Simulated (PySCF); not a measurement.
## Correlation energy of Ba⁺ (barium, charge +1)

[Xe] 5d1, 2D determinant (an excited configuration). Calculation: PySCF 2.14, in ANO-RCC-VTZP (8s7p4d2f1g, 72 functions); scalar relativity by spin-free X2C-1e. Frozen: [Kr] 4d10; 9 electrons correlated.

| level | correlation energy (mhartree) |
| --- | --- |
| CCSD | -189.89 |
| (T) | -5.14 |
| CCSD(T) | -195.03 |

Diagnostics: T1 = 0.0060, D1 = 0.0195, largest double amplitude 0.030.

Question: Is a single reference adequate?

Answer: Yes, within this model without spin-orbit coupling: T1 lies below 0.03 and no double amplitude reaches 0.07.
